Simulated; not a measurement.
Reactions of `[SiH3][GeH3]`.

Program: an electronic-structure code. Geometries: PBE0-D4/def2-TZVP. ΔE: electronic, gas phase. CCSD(T)/CBS is the MP2 limit (def2-TZVPP, def2-QZVPP) plus CCSD(T) − MP2 in def2-TZVPP, frozen cores. This one scheme is used for every species, atoms too. DFT in def2-TZVPP. No spin–orbit coupling; open shells (•) take unrestricted orbitals. def2 core potentials past Kr. For Ga, Ge, Sb outer-core shells are correlated without core-valence functions, so the limit isn't a true one: a few kJ/mol of doubt a bond, and 10 to 20 or more in all where bonds break to atoms. Scalar relativity is left out up to krypton. One conformer a species, not always the lowest.

```tsv
reaction	CCSD(T)/CBS(def2) (kJ/mol)
`[SiH3][GeH3]` + H• → `[SiH2][GeH3]`• + H₂	-64
`[SiH3][GeH3]` + `[CH3][AlH][C](=O)S` → `[CH3][AlH][GeH3]` + `O=C([SiH3])S`	?
`[SiH3][GeH3]` + `NCN` → `NC[SiH2][GeH3]` + NH₃	?
`[SiH3][GeH3]` + `CC[SiH](Cl)Cl` → `Cl[SiH](Cl)C[CH2][GeH3]` + SiH₄	36
`[SiH3][GeH3]` + `[OH][SbH2]` → `[SiH3][O][SbH2]` + GeH₄	?
`[SiH3][GeH3]` + `O[SiH](O)F` → `O[SiH](F)[O][GeH3]` + SiH₄	-22
`[SiH3][GeH3]` + `C[SiH2]O` → `C[SiH2][O][GeH3]` + SiH₄	-20
`[SiH3][GeH3]` + `O[BH][GaH2]` → `[SiH3][GeH2][GaH2]` + `BO`	-69
`[SiH3][GeH3]` + CH₃NH₂ → `C[NH][GeH3]` + SiH₄	19
`[SiH3][GeH3]` + `FCCCl` → `FC[CH](Cl)[GeH3]` + SiH₄	36
```

(1) Fill in the missing values. (An estimate is asked.)

Largest T1 diagnostic: 0.017, for `O=C([SiH3])S`.

Results:

(1) The program gave: `[SiH3][GeH3]` + `[CH3][AlH][C](=O)S` → `[CH3][AlH][GeH3]` + `O=C([SiH3])S`: +1.9 kJ/mol; `[SiH3][GeH3]` + `NCN` → `NC[SiH2][GeH3]` + NH₃: -44.0 kJ/mol; `[SiH3][GeH3]` + `[OH][SbH2]` → `[SiH3][O][SbH2]` + GeH₄: -80.9 kJ/mol.

Wall-clock times of runs on species here (2 to 14 atoms): PBE0-D4/def2-TZVPP single point (26 runs), 0.05 to 13 s each on 2 to 4 threads, plus one NVIDIA H100 GPU for one of the runs; PBE0-D4/def2-TZVP vibrational analysis (21 runs), 0.15 s to 2.8 min each on 2 to 4 threads, plus one NVIDIA H100 GPU for 2 of the runs. They ran on various AMD EPYC, Arm Neoverse and Intel Xeon processors (where recorded). Some hosts and some GPUs were shared, and the program was a development build.
